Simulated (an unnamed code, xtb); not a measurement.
Two structures of CHInOSi

Structure a: `O=[Si]=[CH][In]`, a singlet. Structure b: a triplet given by its coordinates. Both are isolated molecules in the gas phase, relaxed with B3LYP-D3(BJ)/def2-SVP.

a (Å):

```yaml
atoms:
  - { symbol: C, position_ang: [-1.5320, -0.4676, 1.1129] }
  - { symbol: In, position_ang: [-2.0901, 1.5313, 1.9464] }
  - { symbol: O, position_ang: [-1.9029, -3.0091, 3.0217] }
  - { symbol: Si, position_ang: [-1.6578, -1.9231, 1.9685] }
  - { symbol: H, position_ang: [-1.1554, -0.4730, 0.0812] }
```

b (Å):

```xyz
5

C    -1.5148   -0.3088    1.3476
In   -2.2459   -3.0715    2.3147
O    -1.2375   -1.4343    0.8399
Si   -2.5298   -0.1392    2.9497
H    -1.1208    0.5771    0.7875
```

Close contacts (Å): C1–O3 1.27, C1–Si4 1.90, In2–O3 2.42, In2–Si4 3.01, C1–H5 1.12.

Task: Estimate which is lower in electronic energy at CCSD(T)/def2-TZVP, and by roughly how much.

Result: The CCSD(T)/def2-TZVP calculation puts structure a lower, by 78.1 kJ/mol.

Level by level:

| level | geometry | E(b) − E(a) (kJ/mol) | departure from the last row (kJ/mol) | job, with rough time for the two |
| --- | --- | --- | --- | --- |
| HF/STO-3G | GFN2-xTB | −334.1 | −412.2 | single point, 6.3 s |
| r2SCAN-D4/def2-SVP | GFN2-xTB | +10.1 | −68.0 | single point, 3.9 s |
| B3LYP-D3(BJ)/def2-SVP | B3LYP-D3(BJ)/def2-SVP | +14.7 | −63.4 | optimisation, 50 s |
| HF/def2-TZVP | B3LYP-D3(BJ)/def2-SVP | −24.3 | −102.4 | part of the CCSD(T) run |
| MP2/def2-TZVP | B3LYP-D3(BJ)/def2-SVP | +127.6 | +49.5 | part of the CCSD(T) run |
| CCSD(T)/def2-TZVP | B3LYP-D3(BJ)/def2-SVP | +78.1 |  | single point, 4.7 min |

HF/STO-3G, HF/def2-TZVP put the two in the other order. The largest departure from CCSD(T)/def2-TZVP is that of HF/STO-3G, 412.2 kJ/mol. At CCSD(T)/def2-TZVP a singlet with the links of b lies below this triplet.

With harmonic frequencies from B3LYP-D3(BJ)/def2-SVP (ideal gas, rigid rotor, one conformer each, 298.15 K, 1 atm): on the last row, ΔE + ΔZPE = +81.1, ΔH = +80.7, ΔG = +79.0 kJ/mol.

The T1 diagnostic of structure a is large, so the coupled-cluster value is less sure. Open shells are spin-unrestricted, with notable spin contamination under HF/STO-3G. The correlated steps freeze 11 core orbitals; the filled d shell of In is correlated, in a basis made for valence electrons. Atoms past krypton carry core potentials in the def2 sets, other sets are all-electron and non-relativistic, and no spin–orbit term is included. ΔG holds the spin degeneracy. Run with the unnamed code, xtb 6.7.1; the last row on 1 thread of Intel(R) Xeon(R) 6975P-C (Granite Rapids) on a shared host.
